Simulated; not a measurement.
A further run on Cu(PMe2H)H (C2H8CuP).

```yaml
crystal:
  periodic: [false, false, false]
  atoms:
    - {symbol: Cu, position_ang: [0.756833, 0.054079, -2.315004]}
    - {symbol: P, position_ang: [0.540571, 0.024220, -0.123429]}
    - {symbol: C, position_ang: [-0.405733, 1.429890, 0.616126]}
    - {symbol: C, position_ang: [-0.281525, -1.470642, 0.589280]}
    - {symbol: H, position_ang: [1.730086, 0.067640, 0.682317]}
    - {symbol: H, position_ang: [0.101509, 2.382026, 0.364363]}
    - {symbol: H, position_ang: [-0.498426, 1.340586, 1.717063]}
    - {symbol: H, position_ang: [-1.416847, 1.452558, 0.163019]}
    - {symbol: H, position_ang: [-1.287019, -1.571857, 0.134414]}
    - {symbol: H, position_ang: [0.305620, -2.370993, 0.321144]}
    - {symbol: H, position_ang: [-0.381339, -1.409543, 1.691536]}
    - {symbol: H, position_ang: [0.836278, 0.072045, -3.840840]}
basis:
  gaussian: {orbitals: def2-mTZVPP}
hamiltonian: {xc: {name: BHLYP}}
scf: {omitted_lower_state_checks: [starts]}
```

```sh
$ dft run in.yaml --threads 4 --pin off --events-out ev --progress --plain --max-ram 3916MiB
```

It prints (some lines left out):

```
Functional definition: BHLYP
  name "BHLYP"
  cite "Becke, J. Chem. Phys. 98, 1372 (1993) doi:10.1063/1.464304"
  cite "Becke, Phys. Rev. A 38, 3098 (1988) doi:10.1103/PhysRevA.38.3098"
  cite "Lee, Yang & Parr, Phys. Rev. B 37, 785 (1988) doi:10.1103/PhysRevB.37.785"
  parameter a = 0.5
  exchange = (1 - a)*b88_x + a*exact_x
  correlation = lyp_c
these checks for a lower state are left out or cut short: starts
1628 factors; their error is unknown
mean field evaluation 1: about -56124.4829 eV, gradient 7.1e1 eV
mean field evaluation 2: about -56074.4065 eV, gradient 2.6e2 eV
mean field evaluation 4: about -56131.3913 eV, gradient 8.5e0 eV
mean field evaluation 8: about -56131.4748 eV, gradient 2.1e-1 eV
mean field evaluation 16: about -56131.8102 eV, gradient 3.1e-4 eV
mean field -56131.81016587 eV, -2062.8059760881 hartree, gradient 2.7e-5 eV, S^2 0.000000; 0 other end points of the search recorded, 0 dependent functions left out
reference -56131.81037072 eV, -2062.8059836165 hartree; 32, 32 occupied and 106, 106 virtual orbitals, 1628 factors
Total energy: -56131.81037072 eV, -2062.8059836165 hartree
Checks for a lower state left out: starts
```

It took 1.6 s on 4 threads of Arm Neoverse V1 on a shared host.
